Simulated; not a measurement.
The table gives one normalised radial function P(r) = r R(r) of Th2.75+ in [Rn] 5f1 6d(up 0.25, down 0) (r in bohr). All-electron calculation, scalar-relativistic Kohn-Sham, BLYP, spin-polarised, spherical densities, point nucleus; open shells are filled with parallel spins first (spin-orbit coupling, left out, can overturn this in heavy ions). Program: a radial shooting solver on a logarithmic mesh with Libxc functionals.

r,P
0.001029,0.0000
0.001394,0.0000
0.001905,0.0000
0.002581,0.0001
0.003526,0.0002
0.004779,0.0004
0.006529,0.0010
0.008848,0.0022
0.01199,0.0048
0.01638,0.0102
0.0222,0.0204
0.03033,0.0394
0.04111,0.0690
0.05616,0.1085
0.07611,0.1413
0.104,0.1354
0.1409,0.0553
0.191,-0.0892
0.2609,-0.2020
0.3536,-0.1414
0.4831,0.1017
0.6547,0.3111
0.8945,0.2486
1.212,-0.0955
1.656,-0.4988
2.244,-0.6878
3.042,-0.5970
4.156,-0.3361
5.632,-0.1144
7.694,-0.0193

Which n and l does it have? It may be an empty orbital.

Answer. n = 6, l = 2: the number of nodes gives n - l - 1 = 3, the rise at small r (about r^(l+1), flatter next to the nucleus through relativity) gives l, and the extent must fit the shell. The curve is that of 6d up; the table hardly tells the two spins apart. 6d up: eigenvalue -19.628 eV, 3 radial nodes at r = 0.160, 0.430, 1.13 bohr, <r> = 2.72 bohr, 90 % of the charge inside 3.99 bohr.

Cost: the calculation behind this took 0.42 s of wall time on one thread (processor not recorded).
